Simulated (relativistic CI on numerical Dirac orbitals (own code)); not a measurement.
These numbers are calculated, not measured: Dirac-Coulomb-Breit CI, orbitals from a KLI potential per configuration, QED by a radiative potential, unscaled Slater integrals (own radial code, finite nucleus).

The strongest absorption lines from the ground level of an ion, among the configurations computed and to levels below about 714 eV (vacuum wavelength in nm, gf): 2.4401 (0.72), 2.4718 (2.8), 3.0684 (4.1), 3.0702 (2.9), 3.0727 (6.4), 3.6122 (1.3), 5.7326 (5.8), 5.8322 (2.8).

Problem. Which ion is it?
A. Ds⁴⁵⁺
B. Og⁵¹⁺
C. No³⁵⁺
D. Ds⁴³⁺

Solution. D. Ds⁴³⁺ has 67 electrons and the ground level 4f14.5s2.5p5 2P°_3/2; the strongest line goes to 4f14.5s2.5p4.5d 2D_5/2. The pattern of lines fixes the number of electrons, and along that sequence the line energies rise steadily with the charge (about as its square where n changes within one kind of shell, about linearly where n is kept but much faster in heavy ions where fine structure, which grows about as Z⁴, sets the gap, and irregularly where shells cross), which fixes Z. Configurations outside the model, such as inner-shell arrays, can give stronger lines. At this charge energies of transitions that change n are usually good to better than 1 %, and those within a shell (Δn = 0) to a few per cent.

LS names give the leading component of a level, which can be under half, so a name can repeat, a term be missing and a line seem to break the LS rules.

The calculation behind this took 1.9 s on one thread of Arm Neoverse N1. The host was shared, so the time is rough.
